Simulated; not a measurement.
Spin states of [arsine]+, started from a rough parent molecule geometry. Each multiplicity (2, 4) was relaxed separately, from its own PBE0/def2-TZVP geometry; that of the doublet:

```xyz
4

As    -0.0037    -0.0029     0.3129
H     -0.8329    -1.1698    -0.1250
H     -0.5956     1.3088    -0.0994
H      1.4322    -0.1361    -0.0885
```

Charge 1. Energies are electronic, without zero-point terms. Only these multiplicities were tried. The multiplicity alone is fixed; the spatial state is the one that the search reached.

Results with frozen-core CCSD(T)/def2-TZVP (unrestricted):

```json
[
 {"state": "doublet", "ΔE (kcal/mol)": "0.0", "<S²> of the reference": "0.76", "point group": "C3v", "bonding": "same bonds", "Hessian": "minimum"},
 {"state": "quartet", "ΔE (kcal/mol)": "92.2", "<S²> of the reference": "3.76", "point group": "Cs", "bonding": "separated AsH2 + H (closest contact H···H 3.7 Å, total charge +1)", "Hessian": "shallow minimum of a very loose contact (lowest mode 22 cm⁻¹)"}
]
```

- doublet: Distances (Å): As1–H2 1.493, As1–H3 1.493, As1–H4 1.493; angles (°): H2–As1–H3 112.7, H2–As1–H4 112.7, H3–As1–H4 112.7.
- quartet: Bond lengths (Å): As1–H2 1.506, As1–H3 1.506; angles (°): H2–As1–H3 122.2; closest contact between the pieces: H3···H4 3.67.

quartet: Which piece holds the charge and spin is not read from the run.
quartet: Distances between the pieces and their soft modes are only loosely converged.
